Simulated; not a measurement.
A set of 12 reactions (redistribution), with CCSD(T)/CBS values in kJ/mol:

```tsv
reaction	ΔE
`[OH][SnH3]` + `BCB(C)O` → `[BH2][SnH2][OH]` + `CB(C)O`	25.8
`OB(Br)Br` + `[NH2][AlH2]` → `BrBBr` + `[NH2][AlH][OH]`	-11.5
`[SiH3][O][Cd][O][SiH3]` + `[NH2][Cd][OH]` → `[OH][Cd][O][SiH3]` + `[NH2][Cd][O][SiH3]`	-3.9
`C[O][Cd][F]` + `O[SiH](F)S` → `C[O][Cd][OH]` + `F[SiH](F)S`	-6.8
`C[S][AlH][CH2]F` + `[CH3][GeH]([F])[F]` → `C[S][AlH][F]` + `[CH3][GeH]([F])[CH2]F`	-108.2
`O[SiH](O)[GeH3]` + `[F][Y]([Cl])[Cl]` → `O[SiH](Cl)[GeH3]` + `[OH][Y]([F])[Cl]`	43.8
`BC(B)C` + `[CH3][GeH]([NH2])[Cl]` → `[BH2][GeH]([CH3])[NH2]` + `BC(C)Cl`	173.9
`C=C[CH2][InH][Cl]` + `OB(F)F` → `[OH][InH][Cl]` + `C=CCB(F)F`	77.2
`C[S][AlH][CH2]F` + `C[O][Sn][CH3]` → `[CH3][AlH][CH2]F` + `C[O][Sn][S]C`	-2.0
`C[Si](O)(O)F` + `N[AsH][TeH]` → `C[Si](O)(F)[TeH]` + `N[AsH]O`	117.5
`[CH3][Ta]([F])([F])=[S]` + `CO[SiH](C)O` → `[CH3][Ta]([OH])([F])=[S]` + `CO[SiH](C)F`	-28.4
`[SH][Al]([Cl])[Cl]` + `OC(F)(F)[SiH3]` → `[OH][Al]([SH])[Cl]` + `FC(F)([SiH3])Cl`	55.4
```

Isolated molecules relaxed with PBE0-D4/def2-TZVP; ΔE leaves out vibrations. CCSD(T)/CBS is the MP2 limit (def2-TZVPP, def2-QZVPP) plus CCSD(T) − MP2 in def2-TZVPP, frozen cores. This one scheme is used for every species. Functionals use def2-TZVPP. B3LYP here is the variant with VWN-RPA as its local correlation; programs differ in this. Elements past krypton have def2 core potentials. For As, Br, Cd, Ge, In, Sn, Ta, Te, Y outer-core shells are correlated without core-valence functions, which leaves a few kJ/mol of doubt a bond. Scalar relativity is left out up to krypton. Each species was taken in one conformer, which may not be the lowest. Close contacts that the SMILES don't draw, and that count in the energies: Cl···B 2.13 Å in `BC(C)Cl`.

Q: Give the mean, mean absolute and largest difference (level minus CCSD(T)/CBS, kJ/mol) for: PBE-D4, PBE0-D4, B3LYP-D4, ωB97X-V, PBE, r2SCAN, PBE0, HF/def2-TZVPP, MP2/def2-TZVPP, SCS-MP2/def2-TZVPP, CCSD(T)/def2-TZVPP, HF/def2-QZVPP, MP2/def2-QZVPP, SCS-MP2/def2-QZVPP. (Estimate.)

A: The calculation gave: 
```csv
level,mean,mean absolute,largest
PBE-D4,0.5,6.2,11.7
PBE0-D4,3.2,4.4,11.0
B3LYP-D4,2.2,3.8,6.8
ωB97X-V,2.3,5.5,-9.0
PBE,0.3,5.7,10.1
r2SCAN,2.9,3.5,8.0
PBE0,3.0,3.7,9.7
HF/def2-TZVPP,9.0,9.7,29.3
MP2/def2-TZVPP,0.3,3.5,8.9
SCS-MP2/def2-TZVPP,0.4,2.5,5.7
CCSD(T)/def2-TZVPP,1.2,2.3,5.6
HF/def2-QZVPP,8.8,9.4,30.5
MP2/def2-QZVPP,-0.5,3.3,6.9
SCS-MP2/def2-QZVPP,-0.2,2.0,7.2
```

The largest T1 diagnostic in the set is 0.020, for `[CH3][Ta]([F])([F])=[S]` (customary mark 0.02).

CCSD(T)/CBS is a level of theory with its own doubt, and the functionals carry their triple-zeta basis error, so these figures describe this set and don't rank the functionals.

Wall-clock times of runs on species here (4 to 13 atoms): PBE-D4/def2-TZVPP single point (47 runs), 0.8 to 15 s each on 2 to 4 threads, plus one NVIDIA H100 GPU for 2 of the runs; wB97X-V/def2-TZVPP single point (47 runs), 1.9 to 17 s each on 2 to 4 threads, plus one NVIDIA H100 GPU for 2 of the runs; CCSD(T)/def2-QZVPP single point (8 runs), 4.5 s to 1.9 min each on 2 to 4 threads, plus one NVIDIA H100 GPU for 5 of the runs; PBE0-D4/def2-TZVP vibrational analysis (39 runs), 16 s to 16 min each on 2 to 4 threads, plus one NVIDIA H100 GPU for 3 of the runs. They ran on various AMD EPYC, Arm Neoverse and Intel Xeon processors (where recorded). Some hosts and some GPUs were shared with other jobs. The program was a development build.
